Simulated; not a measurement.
Reactions of C2H8N2Zn, SMILES `C[N](C)[Zn][NH2]`.

Isolated molecules relaxed with PBE0-D4/def2-TZVP; ΔE leaves out vibrations. CCSD(T)/CBS adds triple-zeta CCSD(T) − MP2 to the extrapolated MP2 energy (def2 sets, frozen cores). This one scheme is used for every species, atoms too. For atomizations the MP2-based limit and the directly extrapolated one differ by several kJ/mol either way, and by 10 to 25 for some Ge, Se and Sn compounds, so smaller differences from it don't rank the levels. Functionals use def2-TZVPP. No spin–orbit coupling; open shells (•) take unrestricted orbitals. Spin–orbit coupling would lower the free atoms: a little for C. Elements past krypton have def2 core potentials. Bonds to Br, Cd, Mo, Zn are less sure, by a few kJ/mol each and by 10 to 20 or more in all where they break to atoms, as the def2 sets lack core-valence functions. Scalar relativity is left out up to krypton. Each species was taken in one conformer, which may not be the lowest.

```tsv
reaction	CCSD(T)/def2-SVP (kcal/mol)	revPBE-D4 (kcal/mol)	ωB97M-V (kcal/mol)	CCSD(T)/CBS(def2) (kcal/mol)
`C[N](C)[Zn][NH2]` → `[NH2][ZnH]` + `C=NC`	25.5	25.2	26.1	27.5
`C[N](C)[Zn][NH2]` + `[CH3][Cd][OH]` → `[CH3][Zn][NH2]` + `C[N](C)[Cd][OH]`	5.4	6.4	7.4	7.7
`C[N](C)[Zn][NH2]` + `[CH3][Mo]([NH2])(=[S])=[S]` → `[CH3][Zn][N](C)C` + `[NH2][Mo]([NH2])(=[S])=[S]`	-12.0	-11.5	-8.8	-7.5
`C[N](C)[Zn][NH2]` + `O[SiH3]` → `[NH2][Zn][O][SiH3]` + `CNC`	-17.2	-11.6	-13.6	-14.3
`C[N](C)[Zn][NH2]` + HBr → `[NH2][Zn][Br]` + `CNC`	-34.3	-31.8	-35.1	-35.3
`C[N](C)[Zn][NH2]` → 2 C• + 8 H• + 2 N• + Zn (atom)	984.8	1047.8	1055.3	1051.6
```

Largest T1 diagnostic: 0.025, for `[CH3][Mo]([NH2])(=[S])=[S]`.

Wall times of runs on species here (2 to 14 atoms): revPBE-D4/def2-TZVPP single point (14 runs), 0.59 to 5.5 s each on 2 to 4 threads; PBE0-D4/def2-TZVP vibrational analysis (14 runs), 3.5 s to 5.4 min each on 2 to 4 threads, plus one NVIDIA H100 GPU for one of the runs. They ran on various AMD EPYC and Arm Neoverse processors (where recorded). Some hosts and some GPUs were shared, and the program was a development build.
